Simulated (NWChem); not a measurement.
```tsv
	SMILES	formula	geometry optimised at
A	[O]=[Cr]([SH])([OH])=[O]	CrH2SO3	PBE-D3(BJ)/def2-SVP
B	F[SiH](F)[AsH2]	SiAsH3F2	PBE-D3(BJ)/def2-SVP
C	Cl[Se]Br	SeBrCl	PBE0/def2-SVP
D	[PH3]->[CuH]	CuPH4	PBE-D3(BJ)/def2-SVP
```

Question: Rank by dipole moment, lowest first, as NWChem gives it at PBE/6-31G*. Flexible species stand in one conformer each, which need not be the lowest.

Answer: C (0.94 D), B (1.89 D), A (2.16 D), D (4.25 D)
